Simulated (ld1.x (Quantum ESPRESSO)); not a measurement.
# Building the PAW potential for thallium (PBEsol, scalar-relativistic).

Input for ld1.x (Quantum ESPRESSO) 7.5:

```
&input
   title='Tl', zed=81., rel=1, dft='PBESOL', iswitch=3,
   config='[Xe] 4f14 5d10 6s2 6p1',
   nld=4, rlderiv=3.90, eminld=-10.0, emaxld=5.0, deld=0.04
 /
 &inputp
   pseudotype=3, lpaw=.true., tm=.true., lloc=-1, rcloc=1.50,
   nlcc=.true., new_core_ps=.true.,
   which_augfun='BESSEL', rmatch_augfun=0.75,
   file_pseudopw='Tl.UPF', file_wfcaegen='ae.wfc', file_wfcncgen='nc.wfc', file_beta='beta', file_chi='chi', file_wfcusgen='us.wfc'
 /
8
6S  1  0   2.00   0.00  1.65  1.90  0.0
6S  1  0   0.00   0.70  1.65  1.90  0.0
6P  2  1   1.00   0.00  2.85  3.60  0.0
6P  2  1   0.00   5.25  2.85  3.60  0.0
5D  3  2  10.00   0.00  1.95  2.10  0.0
5D  3  2   0.00   0.35  1.95  2.10  0.0
4F  4  3  14.00   0.00  0.80  0.95  0.0
4F  4  3   0.00  -5.80  0.80  0.95  0.0
 &test
   configts(1)='4f14 5d10 6s2 6p1'
 /
```

Command:

```bash
ld1.x < Tl.in > Tl.out
```

Output (shortened: banner, matrices, multipoles, cross overlaps and the repeated all-electron block are left out):

```
[... start of the log left out ...]
     s(4D/4D) =  1.000000  <r> =   0.4399  <r2> =    0.2234  r(max) =   0.3938
     s(4F/4F) =  1.000000  <r> =   0.4677  <r2> =    0.2629  r(max) =   0.3563
     s(5D/5D) =  1.000000  <r> =   1.3912  <r2> =    2.2796  r(max) =   1.1113
     s(6S/6S) =  1.000000  <r> =   2.4730  <r2> =    6.9860  r(max) =   2.0762
     s(6P/6P) =  1.000000  <r> =   3.8063  <r2> =   17.1935  r(max) =   2.9097

     ------------------------ End of All-electron run ------------------------

     --------------------- Generating PAW atomic setup --------------------

      Generating local potential from pseudized AE potential:
      Matching radius rcloc =   1.5000

      Local pseudo, rcloc= 1.500 Estimated cut-off energy=    11.28 Ry

      Computing core charge for nlcc:

       r > 0.26 : true rho core
      Core charge pseudized with two Bessel functions
      Integrated core pseudo-charge :  40.15
      Wfc-us  6S rcutus= 1.879  Estimated cut-off energy=    12.03 Ry
      Wfc-us  6S rcutus= 1.879  Estimated cut-off energy=    13.79 Ry
      Wfc-us  6P rcutus= 3.599  Estimated cut-off energy=     5.97 Ry
      Wfc-us  6P rcutus= 3.599  Estimated cut-off energy=     9.91 Ry
      Wfc-us  5D rcutus= 2.076  Estimated cut-off energy=    27.72 Ry
      Wfc-us  5D rcutus= 2.076  Estimated cut-off energy=    46.71 Ry
      Wfc-us  4F rcutus= 0.957  Estimated cut-off energy=   179.92 Ry
      Wfc-us  4F rcutus= 0.957  Estimated cut-off energy=   285.23 Ry
      l=   3 integral=    0.000004884 r(ikk)     1.596878594

 %%%%%%%%%%%%%%%%%%%%%%%%%%%%%%%%%%%%%%%%%%%%%%%%%%%%%%%%%%%%%%%%%%%%%%%%%%%%%%
     Error in routine compute_chi (1):
     chi too large beyond r_c
 %%%%%%%%%%%%%%%%%%%%%%%%%%%%%%%%%%%%%%%%%%%%%%%%%%%%%%%%%%%%%%%%%%%%%%%%%%%%%%

     stopping ...
```

The run stopped because the function χ = (ε − T − V_loc)φ does not vanish beyond the cutoff radius.

The run took about 0.11 s on one core of a shared server CPU.
